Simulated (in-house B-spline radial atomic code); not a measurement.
Ionisation energies along the 16-electron series, configuration [Ne] 3s2 3p4, as differences of self-consistent energies. NIST's values go from ground level to ground level; the uncertainty of those that are theory runs from under 0.1 % in few-electron ions to several per cent in heavy many-electron ones. Computed with an all-electron radial atomic-structure program (B-spline basis): non-relativistic Hartree-Fock, average of the configuration, point nuclei.

For ions that NIST doesn't list, the configuration is carried over from the isoelectronic series.

This level leaves out relativity, spin-orbit splitting included, which matters for heavy ions.

```
   ion  configuration after  ionisation energy (eV)  IE/(q+1)² (eV)  -ε less Coulomb ΔSCF (eV)  tabulated value (eV)    tabulated kind  computed minus tabulated (eV)
 Sg90+         [Ne] 3s2 3p3                 13486.6          1.6286                    0.76501                 14000  tabulated theory                           -513
 Bh91+         [Ne] 3s2 3p3                       ?               ?                          ?                     ?  tabulated theory                              ?
 Hs92+         [Ne] 3s2 3p3                 14064.5          1.6261                    0.76536                 14600  tabulated theory                           -535
 Mt93+         [Ne] 3s2 3p3                 14358.0          1.6249                    0.76553                 14900  tabulated theory                           -542
 Ds94+         [Ne] 3s2 3p3                 14654.5          1.6238                     0.7657                 15300  tabulated theory                           -645
 Rg95+         [Ne] 3s2 3p3                 14954.0          1.6226                    0.76586                     -                 -                              -
 Cn96+         [Ne] 3s2 3p3                 15256.6          1.6215                    0.76602                     -                 -                              -
 Fl98+         [Ne] 3s2 3p3                 15870.8          1.6193                    0.76634                     -                 -                              -
 Mc99+         [Ne] 3s2 3p3                 16182.4          1.6182                    0.76649                     -                 -                              -
Lv100+         [Ne] 3s2 3p3                       ?               ?                          ?                     -                 -                              -
Ts101+         [Ne] 3s2 3p3                       ?               ?                          ?                     -                 -                              -
Og102+         [Ne] 3s2 3p3                 17135.4          1.6152                    0.76693                     -                 -                              -
```

Problem. Fill in the row of Bh91+.

Solution. ionisation energy (eV): 13774.1; IE/(q+1)² (eV): 1.6274; -ε less Coulomb ΔSCF (eV): 0.76519; tabulated value (eV): 14300; computed minus tabulated (eV): -526.

Problem. Fill in the row of Lv100+.

Solution. ionisation energy (eV): 16497.0; IE/(q+1)² (eV): 1.6172; -ε less Coulomb ΔSCF (eV): 0.76664.

Problem. Fill in the row of Ts101+.

Solution. ionisation energy (eV): 16814.7; IE/(q+1)² (eV): 1.6162; -ε less Coulomb ΔSCF (eV): 0.76679.

Timing: 24 timed runs behind this needed 0.02 to 0.04 s of wall time each (median 0.04 s), on one thread (processor not recorded).
